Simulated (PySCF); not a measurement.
H₅InO₂ (SMILES O.[OH][InH2]), singlet, geometry from GFN2-xTB (such geometries of metal compounds can be far from the true shape) (all electrons, no relativity); CASSCF(6,4)/STO-3G run with PySCF.

PySCF was given this input:
```python
from pyscf import gto, scf, mcscf
import numpy

mol = gto.Mole()
mol.atom = '''
    In    0.367177   -0.215866   -0.154584
    H     0.918216   -1.537301    0.727341
    H     1.351252    0.825639   -1.046041
    O    -1.572834   -0.176382   -0.588489
    H    -1.935989   -0.729504   -1.274643
    O    -0.488803    1.289382    1.447256
    H    -1.336673    0.912205    1.162711
    H    -0.495357    2.202391    1.135126
'''
mol.basis = 'sto-3g'
mol.charge = 0
mol.spin = 0
mol.verbose = 4
mol.build()

mf = scf.RHF(mol)
mf.kernel()
mc = mcscf.CASSCF(mf, 4, 6)
mc.fix_spin_(ss=0.0)
mc.kernel()
occ = numpy.linalg.eigvalsh(mc.fcisolver.make_rdm1(mc.ci, mc.ncas, mc.nelecas))[::-1]
ss = mc.fcisolver.spin_square(mc.ci, mc.ncas, mc.nelecas)[0]
print('natural occupations', occ.round(4), ' <S^2>', round(ss, 4))
```

Q: Predict the main parts of the log of this PySCF run.

A: 
```
PySCF version 2.14.0

[INPUT] verbose = 4
[INPUT] num. atoms = 8
[INPUT] num. electrons = 70
[INPUT] charge = 0
[INPUT] spin (= nelec alpha-beta = 2S) = 0
[INPUT] symmetry False subgroup None
[INPUT] Mole.unit = angstrom
[INPUT] Symbol           X                Y                Z      unit          X                Y                Z       unit  Magmom
[...]
nuclear repulsion = 289.887744837267
number of shells = 22
number of NR pGTOs = 126
number of NR cGTOs = 42
basis = sto-3g
ecp = {}

******** <class 'pyscf.scf.hf.RHF'> ********
method = RHF
initial guess = minao
damping factor = 0
level_shift factor = 0
DIIS = <class 'pyscf.scf.diis.CDIIS'>
diis_start_cycle = 1
diis_space = 8
diis_damp = 0
SCF conv_tol = 1e-09
SCF conv_tol_grad = None
SCF max_cycles = 50
direct_scf = True
direct_scf_tol = 1e-13
Set gradient conv threshold to 3.16228e-05
Initial guess from minao.
init E= -5817.84580666542
[...]
cycle= 1 E= -5833.30318895279  delta_E= -15.5  |g|= 0.605  |ddm|= 3.06
[...]
cycle= 2 E= -5833.44524208507  delta_E= -0.142  |g|= 0.132  |ddm|= 1.06
[...]
cycle= 3 E= -5833.45334273591  delta_E= -0.0081  |g|= 0.0344  |ddm|= 0.256
[...]
cycle= 4 E= -5833.45401715243  delta_E= -0.000674  |g|= 0.00655  |ddm|= 0.0714
[...]
cycle= 5 E= -5833.4540481971  delta_E= -3.1e-05  |g|= 0.0012  |ddm|= 0.0175
[...]
cycle= 6 E= -5833.45404935018  delta_E= -1.15e-06  |g|= 0.000387  |ddm|= 0.00322
[...]
cycle= 7 E= -5833.4540494615  delta_E= -1.11e-07  |g|= 5.94e-05  |ddm|= 0.00118
[...]
cycle= 8 E= -5833.45404946469  delta_E= -3.19e-09  |g|= 1.23e-05  |ddm|= 0.000195
[...]
cycle= 9 E= -5833.45404946483  delta_E= -1.36e-10  |g|= 1.99e-06  |ddm|= 4.55e-05
[...]
Extra cycle  E= -5833.45404946485  delta_E= -1.46e-11  |g|= 9e-07  |ddm|= 4.86e-06
converged SCF energy = -5833.45404946485

******** <class 'pyscf.mcscf.mc1step.CASSCF'> ********
CAS (3e+3e, 4o), ncore = 32, nvir = 6
max_cycle_macro = 50
max_cycle_micro = 4
conv_tol = 1e-07
conv_tol_grad = None
orbital rotation max_stepsize = 0.02
orbital rotation threshold for CI restart = 0.01
augmented hessian ah_max_cycle = 30
augmented hessian ah_conv_tol = 1e-12
augmented hessian ah_linear dependence = 1e-14
augmented hessian ah_level shift = 1e-08
augmented hessian ah_start_tol = 2.5
augmented hessian ah_start_cycle = 3
augmented hessian ah_grad_trust_region = 3
kf_trust_region = 3
kf_interval = 4
ci_response_space = 4
ci_grad_trust_region = 3
with_dep4 0
natorb = False
canonicalization = True
sorting_mo_energy = False
ao2mo_level = 2
internal_rotation = False
******** <class 'pyscf.fci.addons.SpinPenaltyFCISolver'> ********
max. cycles = 50
conv_tol = 1e-08
davidson only = True
linear dependence = 1e-12
level shift = 0.001
max iter space = 12
nroots = 1
pspace_size = 400
spin = None
CASCI E = -5833.45456701090  S^2 = 0.0000000
Set conv_tol_grad to 0.000316228
macro iter   1 ( 17 JK    4 micro), CASSCF E = -5833.45473058032  dE = -1.63569423e-04  S^2 = 0.0000000
               |grad[o]|=0.00239  |grad[c]|=0.0218  |ddm|=0.00305  |maxRot[o]|=0.118
macro iter   2 ( 21 JK    4 micro), CASSCF E = -5833.45740831728  dE = -2.67773696e-03  S^2 = 0.0000000
               |grad[o]|=0.00264  |grad[c]|=0.0105  |ddm|=0.0335  |maxRot[o]|=0.313
macro iter   3 ( 21 JK    4 micro), CASSCF E = -5833.46380311402  dE = -6.39479675e-03  S^2 = 0.0000000
               |grad[o]|=0.0109  |grad[c]|=0.0245  |ddm|=0.0226  |maxRot[o]|=0.312
macro iter   4 ( 21 JK    4 micro), CASSCF E = -5833.46665060483  dE = -2.84749081e-03  S^2 = 0.0000000
               |grad[o]|=0.0164  |grad[c]|=0.0188  |ddm|=0.00688  |maxRot[o]|=0.206
macro iter   5 (  7 JK    2 micro), CASSCF E = -5833.46727070085  dE = -6.20096020e-04  S^2 = 0.0000000
               |grad[o]|=0.00924  |grad[c]|=0.00142  |ddm|=0.00219  |maxRot[o]|=0.0659
macro iter   6 ( 17 JK    4 micro), CASSCF E = -5833.46730731656  dE = -3.66157101e-05  S^2 = 0.0000000
               |grad[o]|=0.00513  |grad[c]|=0.0271  |ddm|=0.0146  |maxRot[o]|=0.098
macro iter   7 (  7 JK    2 micro), CASSCF E = -5833.46736770260  dE = -6.03860371e-05  S^2 = 0.0000000
               |grad[o]|=0.00349  |grad[c]|=0.000615  |ddm|=0.000907  |maxRot[o]|=0.0515
macro iter   8 (  7 JK    2 micro), CASSCF E = -5833.46741467340  dE = -4.69708039e-05  S^2 = 0.0000000
               |grad[o]|=0.00282  |grad[c]|=0.000953  |ddm|=0.00105  |maxRot[o]|=0.0535
macro iter   9 ( 21 JK    4 micro), CASSCF E = -5833.46740195079  dE =  1.27226131e-05  S^2 = 0.0000000
               |grad[o]|=0.00231  |grad[c]|=0.0025  |ddm|=0.000907  |maxRot[o]|=0.136
macro iter  10 ( 21 JK    4 micro), CASSCF E = -5833.46739151321  dE =  1.04375740e-05  S^2 = 0.0000000
               |grad[o]|=0.00183  |grad[c]|=0.00132  |ddm|=0.000449  |maxRot[o]|=0.0538
macro iter  11 ( 25 JK    4 micro), CASSCF E = -5833.46739450411  dE = -2.99089788e-06  S^2 = 0.0000000
               |grad[o]|=0.00154  |grad[c]|=0.000108  |ddm|=5.04e-05  |maxRot[o]|=0.0172
macro iter  12 ( 21 JK    4 micro), CASSCF E = -5833.46739533980  dE = -8.35683750e-07  S^2 = 0.0000000
               |grad[o]|=0.0015  |grad[c]|=0.000555  |ddm|=0.000167  |maxRot[o]|=0.0337
macro iter  13 ( 17 JK    4 micro), CASSCF E = -5833.46737208067  dE =  2.32591274e-05  S^2 = 0.0000000
               |grad[o]|=0.00127  |grad[c]|=0.00953  |ddm|=0.000512  |maxRot[o]|=0.056
macro iter  14 ( 22 JK    4 micro), CASSCF E = -5833.46737419601  dE = -2.11534370e-06  S^2 = 0.0000000
               |grad[o]|=0.00113  |grad[c]|=0.00025  |ddm|=1.91e-05  |maxRot[o]|=0.022
macro iter  15 ( 17 JK    4 micro), CASSCF E = -5833.46736803209  dE =  6.16392663e-06  S^2 = 0.0000000
               |grad[o]|=0.00107  |grad[c]|=0.00466  |ddm|=0.000592  |maxRot[o]|=0.0365
macro iter  16 ( 25 JK    4 micro), CASSCF E = -5833.46737255278  dE = -4.52069435e-06  S^2 = 0.0000000
               |grad[o]|=0.000993  |grad[c]|=0.000572  |ddm|=7.13e-05  |maxRot[o]|=0.0393
macro iter  17 ( 21 JK    4 micro), CASSCF E = -5833.46737726125  dE = -4.70846499e-06  S^2 = 0.0000000
[...]
               |grad[o]|=0.000671  |grad[c]|=0.00242  |ddm|=0.00168  |maxRot[o]|=0.0654
macro iter  22 (  7 JK    2 micro), CASSCF E = -5833.46744675389  dE = -2.18948953e-05  S^2 = 0.0000000
               |grad[o]|=0.000623  |grad[c]|=0.00231  |ddm|=0.00206  |maxRot[o]|=0.0676
macro iter  23 (  7 JK    2 micro), CASSCF E = -5833.46746957107  dE = -2.28171821e-05  S^2 = 0.0000000
               |grad[o]|=0.000562  |grad[c]|=0.00224  |ddm|=0.00239  |maxRot[o]|=0.0687
macro iter  24 (  7 JK    2 micro), CASSCF E = -5833.46749096558  dE = -2.13945086e-05  S^2 = 0.0000000
               |grad[o]|=0.000488  |grad[c]|=0.00257  |ddm|=0.00269  |maxRot[o]|=0.0693
macro iter  25 (  7 JK    2 micro), CASSCF E = -5833.46750853471  dE = -1.75691330e-05  S^2 = 0.0000000
               |grad[o]|=0.000402  |grad[c]|=0.00382  |ddm|=0.00301  |maxRot[o]|=0.0695
macro iter  26 (  7 JK    2 micro), CASSCF E = -5833.46752034464  dE = -1.18099260e-05  S^2 = 0.0000000
               |grad[o]|=0.000318  |grad[c]|=0.0061  |ddm|=0.00286  |maxRot[o]|=0.0693
macro iter  27 (  7 JK    2 micro), CASSCF E = -5833.46752646393  dE = -6.11929227e-06  S^2 = 0.0000000
               |grad[o]|=0.00027  |grad[c]|=0.00628  |ddm|=0.00116  |maxRot[o]|=0.0698
macro iter  28 (  7 JK    2 micro), CASSCF E = -5833.46753079452  dE = -4.33059631e-06  S^2 = 0.0000000
               |grad[o]|=0.000265  |grad[c]|=0.00482  |ddm|=0.000242  |maxRot[o]|=0.0698
macro iter  29 (  7 JK    2 micro), CASSCF E = -5833.46753534312  dE = -4.54859128e-06  S^2 = 0.0000000
               |grad[o]|=0.000269  |grad[c]|=0.00247  |ddm|=0.000226  |maxRot[o]|=0.0695
macro iter  30 (  7 JK    2 micro), CASSCF E = -5833.46753980527  dE = -4.46215381e-06  S^2 = 0.0000000
               |grad[o]|=0.000278  |grad[c]|=0.00261  |ddm|=9.6e-05  |maxRot[o]|=0.0698
macro iter  31 (  7 JK    2 micro), CASSCF E = -5833.46754443711  dE = -4.63184278e-06  S^2 = 0.0000000
               |grad[o]|=0.000289  |grad[c]|=0.00146  |ddm|=3.48e-05  |maxRot[o]|=0.0699
macro iter  32 (  7 JK    2 micro), CASSCF E = -5833.46754985163  dE = -5.41451573e-06  S^2 = 0.0000000
               |grad[o]|=0.000284  |grad[c]|=0.000373  |ddm|=3.71e-05  |maxRot[o]|=0.0699
macro iter  33 (  7 JK    2 micro), CASSCF E = -5833.46755665120  dE = -6.79957520e-06  S^2 = 0.0000000
               |grad[o]|=0.000286  |grad[c]|=0.000988  |ddm|=4.59e-05  |maxRot[o]|=0.0699
macro iter  34 (  7 JK    2 micro), CASSCF E = -5833.46756526310  dE = -8.61189892e-06  S^2 = 0.0000000
               |grad[o]|=0.000299  |grad[c]|=0.00243  |ddm|=6.39e-05  |maxRot[o]|=0.0699
macro iter  35 (  7 JK    2 micro), CASSCF E = -5833.46757627326  dE = -1.10101591e-05  S^2 = 0.0000000
               |grad[o]|=0.000321  |grad[c]|=0.00381  |ddm|=9.47e-05  |maxRot[o]|=0.0699
macro iter  36 (  7 JK    2 micro), CASSCF E = -5833.46758988392  dE = -1.36106628e-05  S^2 = 0.0000000
               |grad[o]|=0.000361  |grad[c]|=0.00478  |ddm|=0.000128  |maxRot[o]|=0.0699
macro iter  37 (  7 JK    2 micro), CASSCF E = -5833.46760639543  dE = -1.65115025e-05  S^2 = 0.0000000
               |grad[o]|=0.000429  |grad[c]|=0.00517  |ddm|=0.000169  |maxRot[o]|=0.0699
macro iter  38 (  7 JK    2 micro), CASSCF E = -5833.46762574610  dE = -1.93506758e-05  S^2 = 0.0000000
               |grad[o]|=0.000514  |grad[c]|=0.00488  |ddm|=0.000215  |maxRot[o]|=0.0699
macro iter  39 (  7 JK    2 micro), CASSCF E = -5833.46764741634  dE = -2.16702338e-05  S^2 = 0.0000000
               |grad[o]|=0.000609  |grad[c]|=0.00386  |ddm|=0.000236  |maxRot[o]|=0.0699
macro iter  40 (  7 JK    2 micro), CASSCF E = -5833.46767015817  dE = -2.27418359e-05  S^2 = 0.0000000
               |grad[o]|=0.000678  |grad[c]|=0.00213  |ddm|=0.00024  |maxRot[o]|=0.0699
macro iter  41 (  7 JK    2 micro), CASSCF E = -5833.46769281692  dE = -2.26587481e-05  S^2 = 0.0000000
               |grad[o]|=0.000679  |grad[c]|=0.000936  |ddm|=0.000868  |maxRot[o]|=0.068
macro iter  42 (  7 JK    2 micro), CASSCF E = -5833.46770456337  dE = -1.17464533e-05  S^2 = 0.0000000
               |grad[o]|=0.000543  |grad[c]|=0.00759  |ddm|=0.00128  |maxRot[o]|=0.0697
macro iter  43 (  7 JK    2 micro), CASSCF E = -5833.46770843128  dE = -3.86790362e-06  S^2 = 0.0000000
               |grad[o]|=0.000336  |grad[c]|=0.0128  |ddm|=0.000311  |maxRot[o]|=0.0698
macro iter  44 (  7 JK    2 micro), CASSCF E = -5833.46771159406  dE = -3.16277874e-06  S^2 = 0.0000000
               |grad[o]|=0.000262  |grad[c]|=0.0147  |ddm|=0.0013  |maxRot[o]|=0.0698
macro iter  45 (  7 JK    2 micro), CASSCF E = -5833.46771560041  dE = -4.00635508e-06  S^2 = 0.0000000
               |grad[o]|=0.00022  |grad[c]|=0.013  |ddm|=0.00179  |maxRot[o]|=0.0698
macro iter  46 (  7 JK    2 micro), CASSCF E = -5833.46772054828  dE = -4.94786764e-06  S^2 = 0.0000000
               |grad[o]|=0.000209  |grad[c]|=0.0116  |ddm|=0.0021  |maxRot[o]|=0.0698
macro iter  47 (  7 JK    2 micro), CASSCF E = -5833.46772602703  dE = -5.47874697e-06  S^2 = 0.0000000
               |grad[o]|=0.000186  |grad[c]|=0.00975  |ddm|=0.00218  |maxRot[o]|=0.0698
macro iter  48 (  7 JK    2 micro), CASSCF E = -5833.46773107146  dE = -5.04443688e-06  S^2 = 0.0000000
               |grad[o]|=0.000155  |grad[c]|=0.00787  |ddm|=0.00187  |maxRot[o]|=0.0698
macro iter  49 (  7 JK    2 micro), CASSCF E = -5833.46773442046  dE = -3.34899778e-06  S^2 = 0.0000000
               |grad[o]|=0.000131  |grad[c]|=0.00666  |ddm|=0.00108  |maxRot[o]|=0.0698
macro iter  50 (  6 JK    1 micro), CASSCF E = -5833.46773499820  dE = -5.77742867e-07  S^2 = 0.0000000
               |grad[o]|=0.000106  |grad[c]|=0.00128  |ddm|=0.000246  |maxRot[o]|=0.0332
1-step CASSCF not converged,  50 macro (548 JK 129 micro) steps
CASSCF canonicalization
Density matrix diagonal elements [1.99958631 1.97398271 1.99950872 0.02692225]
CASSCF energy = -5833.46773499820
CASCI E = -5833.46773499820  E(CI) = -8.61248026548219  S^2 = 0.0000000
natural occupations [1.9996 1.9996 1.9758 0.025 ]  <S^2> 0.0
```

Convergence was not reached.
